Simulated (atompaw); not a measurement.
**LDA (PW92) PAW (atompaw) dataset for Lr (Z = 103), scalar-relativistic all-electron reference.**

atompaw 4.2.0.5 input, output lines left out:

```
Lr 103
LDA-PW scalarrelativistic loggrid 2001 logderivrange -7 5 301
7 7 6 5 0 0
7 1 0
6 2 1
0 0 0
c
c
c
c
c
v
v
c
c
c
c
v
v
c
c
c
v
c
c
2
2.45 2.40 1.90 2.24
n
n
y
0.5
n
custom polynom gramschmidtortho sinc
bessel
2.10
2.10
2.05
2.45
2.45
2.45
```

Poles of the logarithmic derivatives, all-electron (AE) and pseudo (PS). s: poles at -5.2, 3.8 (AE) and -5.2, 3.6 (PS) Ry. p: poles at -1.8 (AE) and -1.8 (PS) Ry. d: poles at 1.6 (AE) and 1.6, 2.4 (PS) Ry. Test radius 2.46 bohr.

* Cutoffs needed: 18 Ry and 30 Ry (the cutoffs (Ry, on a coarse ladder) from which the occupation-weighted sum of valence levels, in a spherical-Bessel basis at the reference potential, stays within 10 and 1 mRy of its value at 400 Ry)
* Ghost test: no extra level below or beside the all-electron valence levels (s, p, d, f tested) (spherical-Bessel basis up to 400 Ry, 20 bohr box)
* Lowest eigenvalue of the overlap operator: 0.60 (s channel)
* Overlap eigenvalues printed by atompaw (projector basis): 0.589, 0.817, 7.41, 24.1, 752, 2.39e+05
* Share of each valence orbital outside the PAW sphere: 6s 0 %, 7s 79 %, 6p 5 %, 7p 97 %, 6d 62 %

Timing: the atompaw run behind this took 7.5 s (wall time) on one thread (processor not recorded).
